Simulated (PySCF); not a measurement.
All of these have the formula C5H4FN. Theory: TDDFT wB97X-D/def2-SVPD, vertical, gas phase, core orbitals frozen in the response in PySCF. Geometries: PBE0-D3(BJ)/def2-SVP; one conformer of each isolated species. Triplets are in the Tamm–Dancoff approximation.

A. `N#CC#CCCF`
B. `FC1=CC=CN=C1`
C. `[H]/N=C\C(F)=C\C#C`
D. `N#C[C@@H](C#C)CF`

Lowest singlet levels (six at most, fewer where fewer were computed) with oscillator strengths:

1. 190 nm (f 0.000); 182 nm (f 0.001); 181 nm (f 0.003); 162 nm (f 0.000); 156 nm (f 0.028); 155 nm (f 0.001)
2. 243 nm (f 0.000); 232 nm (f 0.001); 231 nm (f 0.000); 161 nm (f 0.000); 155 nm (f 0.009); 155 nm (f 0.092)
3. 279 nm (f 0.003); 263 nm (f 0.432); 244 nm (f 0.001); 204 nm (f 0.000); 187 nm (f 0.045); 174 nm (f 0.002)
4. 247 nm (f 0.004); 227 nm (f 0.061); 221 nm (f 0.000); 193 nm (f 0.026); 167 nm (f 0.497); 163 nm (f 0.468); T1 4.33 eV

**Question.** Match each spectrum to its molecule.

**Answer.** 1 = D, 2 = A, 3 = C, 4 = B.
- A: S1 at 5.10 eV, HOMO→LUMO (74%), HOMO-1→LUMO+1 (23%); Löwdin shares by element: HOMO carbon 67% or more, nitrogen 21%; LUMO carbon 63% or more, nitrogen 23%; HOMO -10.42 and LUMO 0.22 eV; point group Cs, 3 of its 6 listed states under f = 0.0005.
- B: S1 at 5.01 eV, HOMO-1→LUMO (98%); Löwdin shares by element: HOMO carbon 73% or more (atoms not listed hold the other 27%); LUMO carbon 53% or more, nitrogen 22% (atoms not listed hold the other 24%); HOMO -9.45 and LUMO 0.58 eV; point group Cs, 1 of its 6 listed states under f = 0.0005.
- C: S1 at 4.45 eV, HOMO-1→LUMO (81%), HOMO-2→LUMO (12%); Löwdin shares by element: HOMO carbon 76% or more (atoms not listed hold the other 24%); LUMO carbon 50% or more, nitrogen 20% (atoms not listed hold the other 29%); HOMO -9.06 and LUMO -0.72 eV.
- D: S1 at 6.54 eV, HOMO→LUMO (40%), HOMO→LUMO+1 (18%), HOMO-1→LUMO (9%); Löwdin shares by element: HOMO carbon 85% or more (atoms not listed hold the other 15%); LUMO carbon 50% or more, nitrogen 15% (atoms not listed hold the other 34%); HOMO -10.51 and LUMO 1.62 eV.
A and B have S1 within 0.10 eV of each other; their strongest listed levels stand at 8.02 eV (f 0.092) and 7.41 eV (f 0.497).

Timing: 4 timed runs behind this (TDDFT wB97X-D/def2-SVPD; inputs of 11 atoms) took 22 s to 2.6 min of wall time each, on one thread of Arm Neoverse V1 or Arm Neoverse V2 (where recorded). Some hosts were shared with other jobs, which can slow a run.
